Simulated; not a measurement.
```xyz
14

C    -1.3075   -0.7621    0.4079
N    -0.0132   -0.0988    0.2704
Si    0.2964    1.1970    1.3746
Si    1.0012   -0.4949   -1.0591
O     0.6995    0.3125   -2.4636
H    -1.3211   -1.6993   -0.1558
H    -2.1354   -0.1400    0.0479
H    -1.5103   -1.0129    1.4546
H     0.2107    0.6965    2.7752
H     1.6503    1.7354    1.0992
H    -0.7112    2.2869    1.2372
H     2.3880   -0.1212   -0.7138
H     0.8179   -1.9535   -1.2958
H    -0.0653    0.0544   -2.9789
```

Total charge 0; spin multiplicity 1.

(1) List the PBE/def2-TZVPP orbital energies in eV. (Estimate.)

## Answers

(1) Computed: Occupied: -1779.98, -1779.67, -510.22, -380.27, -269.88, -137.62, -137.40, -94.37, -94.36, -94.34, -94.15, -94.12, -94.11, -24.97, -21.85, -16.62, -14.06, -13.17, -11.84, -10.86, -10.63, -10.15, -9.03, -8.59, -8.34, -8.26, -7.78, -7.38, -5.95. Lowest empty: -0.57, -0.15, 0.44, 0.81, 0.86, 1.04, 1.36, 1.64.
